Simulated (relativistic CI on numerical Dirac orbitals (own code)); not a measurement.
# Md⁴⁺: 5f valence photoemission

Computed with this model: Dirac-Coulomb-Breit CI, KLI orbitals optimised for each configuration, QED by a radiative potential, valence Slater integrals scaled by 0.8, multiplet model of photoemission in the sudden approximation; configurations [Rn] 5f11 → [Rn] 5f10; 80 K; Lorentzian 0.28 eV and Gaussian 0.3 eV FWHM. Energies are those of the free ion, without screening or charge transfer. The energies are binding energies and can lie tens of eV above those of solids. S is read from ⟨S²⟩ = S(S + 1).

Field parameters in Wybourne normalisation; cubic f-shell fields have B⁴₄ = √(5/14) B⁴₀ and B⁶₄ = −√(7/2) B⁶₀. The field is a parameter set, without covalency.

free ion: ground-state S = 1.41, centroid 59.00 eV. Peaks (eV, height): 56.4 (100), 58.3 (59), 59.4 (62), 60.3 (82), 61.0 (65).

Oh, B40 = -9550, B60 = -1670 cm⁻¹: ground-state S = 1.41, centroid 59.01 eV. Peaks (eV, height): 56.5 (100), 58.3 (52), 59.6 (69), 60.3 (66), 61.1 (47).

D3d, B20 = -760, B40 = 4340, B43 = 5060, B60 = 2600, B63 = -2750, B66 = -390 cm⁻¹: ground-state S = 1.41, centroid 59.01 eV. Peaks (eV, height): 56.5 (100), 58.4 (55), 59.5 (65), 60.3 (75), 61.0 (54).

D4h, B20 = -5030, B40 = 1460, B44 = 4200, B60 = 1280, B64 = 3210 cm⁻¹: ground-state S = 1.41, centroid 59.01 eV. Peaks (eV, height): 56.5 (100), 58.4 (55), 59.5 (65), 60.3 (75), 61.0 (50).

Oh, B40 = 4860, B60 = 2180 cm⁻¹: ground-state S = 1.42, centroid 59.01 eV. Peaks (eV, height): 56.5 (100), 58.4 (62), 59.5 (68), 60.4 (74), 61.0 (55).

C2v, B20 = 1220, B22 = -260, B40 = 2510, B42 = 1110, B44 = 1730, B60 = 1050, B62 = 1220, B64 = -1640, B66 = -1760 cm⁻¹: ground-state S = 1.41, centroid 59.00 eV. Peaks (eV, height): 56.4 (100), 58.4 (59), 59.4 (64), 60.3 (79), 61.0 (59).

Strongest unbroadened transitions for D4h, B20 = -5030, B40 = 1460, B44 = 4200, B60 = 1280, B64 = 3210 cm⁻¹:

```
Energy (eV)  Relative strength
      56.45               31.7
      56.46               66.4
      56.47               42.7
      56.48               31.3
      56.53               73.6
      56.56              100.0
      57.95               48.4
      58.00               40.4
      58.38               55.3
      58.63               54.1
      59.46               31.2
      59.50               33.6
      60.26               52.6
      60.34               39.6
      60.39               31.2
      60.42               36.6
      60.92               48.9
      61.00               27.1
```
